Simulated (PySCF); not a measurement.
Isomers of C6H11ClOSi2, mass 190.004 u with the commonest isotopes. Theory: PBE0/pcSseg-1 in PySCF (dipole) on a GFN2-xTB geometry, gas phase. One conformer each, none proved a minimum here; rigid rotors.

Question: Order these by radius of gyration √(Σ m r²/M), smallest first.
A. `[CH3:1][SiH2:2][C:3]#[C:4][Si@@H:5]1[O:6][CH2:7][CH2:8][C@@H:9]1[Cl:10]` with C4–Si5–O6–C7 -109°, Si5–O6–C7–C8 -27°, O6–C7–C8–C9 40°, C7–C8–C9–Cl10 83°
B. `[CH3:1][SiH2:2][C:3]#[C:4][Si@@H:5]1[O:6][CH2:7][CH2:8][C@H:9]1[Cl:10]` with C4–Si5–O6–C7 -117°, Si5–O6–C7–C8 26°, O6–C7–C8–C9 -40°, C7–C8–C9–Cl10 -81°
C. `[CH:1]#[C:2][Si@@:3]1([Cl:4])[CH2:5][CH2:6][CH2:7][Si@H:8]([OH:9])[CH2:10]1` with C7–Si8–O9–H 60°, C2–Si3–C5–C6 65°, Si3–C5–C6–C7 67°, C5–C6–C7–Si8 -67°, C6–C7–Si8–O9 170°

Answer: C (2.472 Å), A (2.862 Å), B (3.104 Å).

Question: Order these by dipole moment, largest first.
A. `[CH3:1][SiH2:2][C:3]#[C:4][Si@@H:5]1[O:6][CH2:7][CH2:8][C@@H:9]1[Cl:10]` with C4–Si5–O6–C7 -109°, Si5–O6–C7–C8 -27°, O6–C7–C8–C9 40°, C7–C8–C9–Cl10 83°
B. `[CH3:1][SiH2:2][C:3]#[C:4][Si@@H:5]1[O:6][CH2:7][CH2:8][C@H:9]1[Cl:10]` with C4–Si5–O6–C7 -117°, Si5–O6–C7–C8 26°, O6–C7–C8–C9 -40°, C7–C8–C9–Cl10 -81°
C. `[CH:1]#[C:2][Si@@:3]1([Cl:4])[CH2:5][CH2:6][CH2:7][Si@H:8]([OH:9])[CH2:10]1` with C7–Si8–O9–H 60°, C2–Si3–C5–C6 65°, Si3–C5–C6–C7 67°, C5–C6–C7–Si8 -67°, C6–C7–Si8–O9 170°

Answer: C (3.29 D), B (2.45 D), A (0.87 D).

Question: Order these by out-of-plane moment Σ m c² = (Ia + Ib − Ic)/2, smallest first.
A. `[CH:1]#[C:2][Si@@:3]1([Cl:4])[CH2:5][CH2:6][CH2:7][Si@H:8]([OH:9])[CH2:10]1` with C7–Si8–O9–H 60°, C2–Si3–C5–C6 65°, Si3–C5–C6–C7 67°, C5–C6–C7–Si8 -67°, C6–C7–Si8–O9 170°
B. `[CH3:1][SiH2:2][C:3]#[C:4][Si@@H:5]1[O:6][CH2:7][CH2:8][C@@H:9]1[Cl:10]` with C4–Si5–O6–C7 -109°, Si5–O6–C7–C8 -27°, O6–C7–C8–C9 40°, C7–C8–C9–Cl10 83°
C. `[CH3:1][SiH2:2][C:3]#[C:4][Si@@H:5]1[O:6][CH2:7][CH2:8][C@H:9]1[Cl:10]` with C4–Si5–O6–C7 -117°, Si5–O6–C7–C8 26°, O6–C7–C8–C9 -40°, C7–C8–C9–Cl10 -81°

Answer: B (75.27 u·Å²), C (85.70 u·Å²), A (199.84 u·Å²).

| SMILES | point group | Ia (u·Å²) | Ib (u·Å²) | Ic (u·Å²) | κ | μa (D) | μb (D) | μc (D) |
| --- | --- | --- | --- | --- | --- | --- | --- | --- |
| C#C[Si@@]1(Cl)CCC[Si@H](O)C1 | C1 | 436.06 | 924.40 | 960.77 | -0.93 | 2.67 | 1.88 | 0.35 |
| C[SiH2]C#C[Si@@H]1OCC[C@H]1Cl | C1 | 265.01 | 1651.64 | 1745.25 | -0.98 | 1.95 | 0.38 | 1.44 |
| C[SiH2]C#C[Si@@H]1OCC[C@@H]1Cl | C1 | 328.93 | 1303.04 | 1481.43 | -0.92 | 0.53 | 0.54 | 0.43 |

Time and hardware: 3 timed runs behind this (PBE0/pcSseg-1 NMR shielding; inputs of 21 atoms) took 61 s to 2 min of wall time each, on one thread of Arm Neoverse N1 or Intel Xeon Platinum 8488C. The hosts were shared with other jobs, which can slow a run.
